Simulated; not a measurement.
Species: Ac II. Configuration: [Rn] 7s2 (the NIST ground configuration). Method: scalar-relativistic Kohn-Sham, HCTH/407, spin-polarised, spherical densities, point nucleus; computed with a radial shooting solver on a logarithmic mesh with Libxc functionals.

Unscreened Slater integrals over Kohn-Sham orbitals (cm^-1). They are taken over the spin-up orbitals.

integral    value
F0(7s,7s)   49899
F0(7s,6p)   60755
G1(7s,6p)  6212.8
F0(7s,6s)   62243
G0(7s,6s)  2721.8
F0(7s,5d)   64859
G2(7s,5d)  2468.9
F0(6p,6p)  101620
F2(6p,6p)   55652
F0(6p,6s)  110740
G1(6p,6s)   69463
F0(6p,5d)  123900
F2(6p,5d)   41465
G1(6p,5d)   12900
G3(6p,5d)   12119
F0(6s,6s)  124160
F0(6s,5d)  146050
G2(6s,5d)   26265
F0(5d,5d)  206270
F2(5d,5d)  109410
F4(5d,5d)   74317

Time and hardware: the calculation behind this needed 0.4 s (wall time) on one thread (processor not recorded).
